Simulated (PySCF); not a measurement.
Mapped SMILES: `[CH2:1]=[C:2]([O:3]/[CH:4]=[CH:5]\[C:6]([F:7])([F:8])[F:9])[CH:10]([F:11])[F:12]` (H(Xn): hydrogen on atom n). Ha(C1) is cis to O3; Hb(C1) is trans to O3.

[PySCF 2.14.0 with density-fitted response routines: shielding tensors at PBE0/pcSseg-1 (GIAO); structure optimised with GFN2-xTB; relativity neglected; one conformer; fast rotation and ring inversion assumed for equivalent nuclei; no solvent model]

Problem. Predict the 2D correlation tables (HSQC, COSY, HMBC).

Solution. 

HSQC (one-bond C–H):
```tsv
δH	δC
6.98 (H(C4))	153.4 (C4)
6.46 (H(C10))	118.2 (C10)
5.49 (Hb(C1))	96.1 (C1)
5.40 (H(C5))	110.6 (C5)
4.93 (Ha(C1))	96.1 (C1)
```

COSY cross peaks (H two or three bonds apart, from the bond graph; peaks can be absent where the dihedral angle is near 90°):
```tsv
δH	δH
6.98 (H(C4))	5.40 (H(C5))
5.49 (Hb(C1))	4.93 (Ha(C1))
```

HMBC (two and three bonds, from the bond graph):
```tsv
δH	δC
6.98 (H(C4))	165.6 (C2), 132.0 (C6), 110.6 (C5)
6.46 (H(C10))	165.6 (C2), 96.1 (C1)
5.49 (Hb(C1))	165.6 (C2), 118.2 (C10)
5.40 (H(C5))	153.4 (C4), 132.0 (C6)
4.93 (Ha(C1))	165.6 (C2), 118.2 (C10)
```

δ = σ(ref) − σ, references computed at the same level: 1H (σref 31.72), 13C (σref 186.93) against TMS.

Short H···H contacts in this conformer between protons four or more bonds apart (candidates for NOE cross peaks, intensity ∝ r⁻⁶): Ha(C1)···H(C4) 2.19 Å.

Shifts are as computed. Against solution values, carbons near 30 ppm lie about +3 ppm off and those near 130 ppm about +5 ppm. Of 1211 compounds with measured shifts, 218 miss one by over three times the rms of a fit or turn the order of signals round; such compounds aren't used in these exercises.

Time and hardware: the PBE0/pcSseg-1 NMR shielding run behind this (17 atoms in its input) took 1.8 min on one thread (processor not recorded).
